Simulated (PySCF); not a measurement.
Excitations are Tamm–Dancoff values on a coarser integration grid. The basis has no diffuse functions, so Rydberg states are missing or too high.

CH6Si2 (charge 0, multiplicity 1)

The numbers are results of PBE-D3(BJ)/def2-TZVP in PySCF, not measurements. In this run the bonds changed from the drawn structure C1[SiH2][SiH2]1.

The HOMO is -5.03 eV and the dipole moment comes out as 0.97 D. The LUMO is -2.81 eV. The HOMO–LUMO gap is 2.22 eV. The S1 excitation (TDA) is 4.63 eV and the S1 oscillator strength comes out as 0.015. The brightest of the four lowest singlets (TDA) comes out as 4.77 eV and the T1 excitation (TDA) is 1.41 eV. The S1–T1 gap (TDA) is 3.22 eV and the vertical ionisation energy (Delta-SCF) is 7.64 eV. The total energy is -620.3022 Ha and the cost is very roughly 27 core-seconds.

Bonds (Å): C1–Si2 1.882, C1–Si3 1.882, C1–H4 1.094, C1–H5 1.094, Si2–H6 1.497, Si2–H7 1.497, Si3–H8 1.497, Si3–H9 1.497. Bond angles (°): Si2–C1–Si3 91.1, Si2–C1–H4 113.4, Si2–C1–H5 113.4, Si3–C1–H4 113.4, Si3–C1–H5 113.4, H4–C1–H5 111.1, C1–Si2–H6 112.0, C1–Si2–H7 112.0, H6–Si2–H7 111.4, C1–Si3–H8 112.0, C1–Si3–H9 112.0, H8–Si3–H9 111.4.
